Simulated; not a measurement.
Reactions of C$_{2}$H$_{2}$Cl$_{2}$Sn (`C#[C][SnH]([Cl])[Cl]`).

Isolated molecules relaxed with PBE0-D4/def2-TZVP; ΔE leaves out vibrations. CBS: MP2 limit from def2 TZ/QZ plus the TZ coupled-cluster correction, frozen cores. This one scheme is used for every species, atoms too. Functionals use def2-TZVPP. No spin–orbit coupling; open shells (•) take unrestricted orbitals. Spin–orbit coupling would lower the free atoms: a little for C, Cl; strongly for Sn. Elements past krypton have def2 core potentials. For Ga, Sn outer-core shells are correlated without core-valence functions, so the limit isn't a true one: a few kJ/mol of doubt a bond, and 10 to 20 or more in all where bonds break to atoms. Scalar relativity is left out up to krypton. Each species was taken in one conformer, which may not be the lowest.

```json
{"reaction": "`C#[C][SnH]([Cl])[Cl]` → `[Cl][Sn][Cl]` + `C#C`", "CCSD(T)/def2-SVP (kJ/mol)": "-20", "HF/CBS(def2) (kJ/mol)": "-34", "MP2/CBS(def2) (kJ/mol)": "-28", "ωB97M-V (kJ/mol)": "-30"}
{"reaction": "`C#[C][SnH]([Cl])[Cl]` + `C#[C][GaH][CH3]` → `C#[C][Ga]([CH3])[C]#C` + `[Cl][SnH2][Cl]`", "CCSD(T)/def2-SVP (kJ/mol)": "-33", "HF/CBS(def2) (kJ/mol)": "-33", "MP2/CBS(def2) (kJ/mol)": "-27", "ωB97M-V (kJ/mol)": "-31"}
{"reaction": "`C#[C][SnH]([Cl])[Cl]` + H₂ → `[Cl][SnH2][Cl]` + `C#C`", "CCSD(T)/def2-SVP (kJ/mol)": "-13", "HF/CBS(def2) (kJ/mol)": "-25", "MP2/CBS(def2) (kJ/mol)": "8", "ωB97M-V (kJ/mol)": "-10"}
{"reaction": "`C#[C][SnH]([Cl])[Cl]` + CH₃OH → `C[O][SnH]([Cl])[Cl]` + `C#C`", "CCSD(T)/def2-SVP (kJ/mol)": "-16", "HF/CBS(def2) (kJ/mol)": "-10", "MP2/CBS(def2) (kJ/mol)": "-15", "ωB97M-V (kJ/mol)": "-15"}
{"reaction": "`C#[C][SnH]([Cl])[Cl]` + `[SiH3]CS` → `[SH][SnH]([Cl])[Cl]` + `C#CC[SiH3]`", "CCSD(T)/def2-SVP (kJ/mol)": "-88", "HF/CBS(def2) (kJ/mol)": "-86", "MP2/CBS(def2) (kJ/mol)": "-85", "ωB97M-V (kJ/mol)": "-86"}
{"reaction": "`C#[C][SnH]([Cl])[Cl]` + HCl → `[Cl][SnH]([Cl])[Cl]` + `C#C`", "CCSD(T)/def2-SVP (kJ/mol)": "-68", "HF/CBS(def2) (kJ/mol)": "-81", "MP2/CBS(def2) (kJ/mol)": "-70", "ωB97M-V (kJ/mol)": "-74"}
{"reaction": "`C#[C][SnH]([Cl])[Cl]` + H₂ → `C#[C][SnH2][Cl]` + HCl", "CCSD(T)/def2-SVP (kJ/mol)": "58", "HF/CBS(def2) (kJ/mol)": "60", "MP2/CBS(def2) (kJ/mol)": "81", "ωB97M-V (kJ/mol)": "66"}
{"reaction": "`C#[C][SnH]([Cl])[Cl]` + H₂O → `[OH][SnH]([Cl])[Cl]` + `C#C`", "CCSD(T)/def2-SVP (kJ/mol)": "-13", "HF/CBS(def2) (kJ/mol)": "-16", "MP2/CBS(def2) (kJ/mol)": "-7", "ωB97M-V (kJ/mol)": "-15"}
{"reaction": "`C#[C][SnH]([Cl])[Cl]` → 2 C• + 2 Cl• + 2 H• + Sn•", "CCSD(T)/def2-SVP (kJ/mol)": "2271", "HF/CBS(def2) (kJ/mol)": "1735", "MP2/CBS(def2) (kJ/mol)": "2535", "ωB97M-V (kJ/mol)": "2446"}
{"reaction": "`C#[C][SnH]([Cl])[Cl]` + CH₄ → `C#[C][SnH]([CH3])[Cl]` + HCl", "CCSD(T)/def2-SVP (kJ/mol)": "104", "HF/CBS(def2) (kJ/mol)": "115", "MP2/CBS(def2) (kJ/mol)": "98", "ωB97M-V (kJ/mol)": "99"}
```

Problem. Give the CCSD(T)/CBS values in the same order. (Best estimate.)

Solution. The calculation gave: -25, -29, -2, -16, -82, -70, 71, -10, 2460, 96 kJ/mol.

Largest T1 diagnostic: 0.014, for `[Cl][Sn][Cl]`.

Wall-clock times of runs on species here (2 to 11 atoms): CCSD(T)/def2-SVP single point (19 runs), 0.1 to 15 s each on 2 to 4 threads; PBE0-D4/def2-TZVPP single point (19 runs), 0.05 to 12 s each on 2 to 4 threads; B97M-V/def2-TZVPP single point (19 runs), 0.15 to 19 s each on 2 to 4 threads; CCSD(T)/def2-TZVPP single point (19 runs), 0.1 s to 5.7 min each on 2 to 4 threads, plus one NVIDIA H100 GPU for 3 of the runs; PBE0-D4/def2-TZVP relaxation (19 runs), 0.15 to 67 s each on 2 to 4 threads, plus one NVIDIA H100 GPU for one of the runs; PBE0-D4/def2-TZVP vibrational analysis (17 runs), 0.15 s to 3.9 min each on 2 to 4 threads, plus one NVIDIA H100 GPU for one of the runs. They ran on various AMD EPYC and Arm Neoverse processors (where recorded). Some hosts and some GPUs were shared, so the times are rough. The program was a development build.
